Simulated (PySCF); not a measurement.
AgF, triplet, geometry from GFN2-xTB (such geometries of metal compounds can be far from the true shape) (the triplet is an excited state: the ground state of AgF is a closed-shell singlet) (core potentials on Ag).

PySCF was given this input:
```python
from pyscf import gto, scf, mcscf
import numpy

mol = gto.Mole()
mol.atom = '''
    Ag   -0.000000   -0.000000   -0.331953
    F     0.000000    0.000000    1.733533
'''
mol.basis = 'def2-svp'
mol.ecp = {'Ag': 'def2-svp'}
mol.charge = 0
mol.spin = 2
mol.verbose = 4
mol.build()

mf = scf.ROHF(mol)
mf.kernel()
mc = mcscf.CASSCF(mf, 4, 2)
mc.fix_spin_(ss=2.0)
mc.kernel()
occ = numpy.linalg.eigvalsh(mc.fcisolver.make_rdm1(mc.ci, mc.ncas, mc.nelecas))[::-1]
ss = mc.fcisolver.spin_square(mc.ci, mc.ncas, mc.nelecas)[0]
print('natural occupations', occ.round(4), ' <S^2>', round(ss, 4))
```

Problem. Give the natural occupations of the active orbitals at the level CASSCF(2,4)/def2-SVP (PySCF).

Solution. 1.00, 1.00, 0.00, 0.00

Problem. Predict the SCF-reference dipole moment from CASSCF(2,4)/def2-SVP.

Solution. 2.48 D

Problem. Predict the number of basis functions from CASSCF(2,4)/def2-SVP.

Solution. 45

Problem. Give the total energy at the level CASSCF(2,4)/def2-SVP.

Solution. -245.3261 Eh

The CASSCF stopped at its ROHF starting point: its energy equals the ROHF energy, and two active orbitals stay empty, so this run recovers no correlation. Other active orbitals could give a lower energy. The values belong to the state on which the SCF converged, which isn't shown to be the lowest.
